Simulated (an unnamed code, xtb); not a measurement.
One start, two levels: [H3O4Si]− (intended: bonds 3 H–O, 4 O–Si), every atom displaced at random, sigma 0.20 A.

```xyz
8

O     -0.5683    -0.6772     1.5211
Si    -0.0445    -0.2995     0.5339
O      0.8600    -1.1616    -0.7624
O     -1.2613     0.3267    -1.2097
O      0.7249     1.3438     0.1363
H      0.5765    -1.9287    -0.1423
H     -1.7033     1.1793    -0.5826
H      1.4159     1.2172     0.5056
```
Charge -1, spin multiplicity 1.

With GFN2-xTB in xtb the first stationary point (minimum) lies 348.9 kcal/mol below the start; the intended bonds are there; point group C3.

Question: What does PBE0/def2-TZVPD, restricted (unnamed code) give from the same start?

Answer: The same connectivity: the first stationary point (minimum) lies 278.3 kcal/mol below the start; the intended bonds are there; point group C3.
Bond lengths (Å): O1–Si2 1.558, Si2–O3 1.685, Si2–O4 1.685, Si2–O5 1.685, O3–H6 0.959, O4–H7 0.959, O5–H8 0.959; angles (°): O1–Si2–O3 115.2, O1–Si2–O4 115.2, O1–Si2–O5 115.2, O3–Si2–O4 103.2, O3–Si2–O5 103.2, O4–Si2–O5 103.2, Si2–O3–H6 106.9, Si2–O4–H7 106.9, Si2–O5–H8 106.9.  Bonds are judged by distance (1.2 times the sum of covalent radii, 1.32 for bridging hydrogen, 1.5 where pieces are held stiffly; atoms across a flat four-ring of two O, N, S or halogen bridges, and doubly bridged s-block atoms, are not joined).
